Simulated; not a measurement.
**Match the barriers**

Saddle point of CH6ClNSi, singlet (CH₆ClNSi ([CH3][SiH]([NH2])[Cl]) → CH₃ClSi ([CH2][SiH][Cl]) + NH₃ (still joined by a long Si–N bond); bonds formed: N2–H4; bonds broken: C3–H4; bonds weakened to dative contacts: Si1–N2), PBE0-D4/def2-TZVP structure:

```xyz
10
angstrom
Si -0.5484 0.0940 0.6092
N 1.2239 0.4428 0.1036
C -0.7866 -0.8617 -0.8594
H 0.8050 -0.3607 -0.6848
H -0.4423 -0.6052 1.9102
Cl -1.2977 1.9911 0.9890
H 1.9637 0.0843 0.6965
H 1.4641 1.3707 -0.2304
H -1.1021 -0.3274 -1.7573
H -1.2795 -1.8280 -0.7765
```

Computed with an electronic-structure code (basis: def2-TZVPP, with def2-QZVPP for the basis limit); correlated methods freeze the cores. B3LYP uses VWN-RPA correlation. Extrapolation: Hartree–Fock as exp(−7.88 √X), correlation as X^−2.97. Four methods, as single points on the PBE0-D4 structures, gave these electronic barriers from the start structure: 267.5, 283.7, 307.9, 347.3 kJ/mol.

Task: The methods were, in alphabetical order, B3LYP-D4, BHLYP-D4, BLYP-D4, HF. Which gave which? (Judge from chemistry; the calculation decides.)

Result: The calculation gives: BLYP-D4 267.5; B3LYP-D4 283.7; BHLYP-D4 307.9; HF 347.3 kJ/mol. For comparison, CCSD(T) at an estimated basis limit (MP2 extrapolated from triple and quadruple zeta, plus CCSD(T) − MP2 in triple zeta) gives 290.8 kJ/mol.

The T1 diagnostic stays at or below 0.012.

Labels in which every atom is bracketed show which atoms are joined, not bond orders.

For scale, one of the runs: CCSD(T)/def2-TZVPP, 230 basis functions, launched by `dft run in.yaml --threads 4 --pin off --events-out ev --progress --plain --max-ram 9574MiB`. The run took 53 s on 4 CPU threads of an Arm Neoverse V2 (shared host), with 3.8 GiB of host memory at its peak.
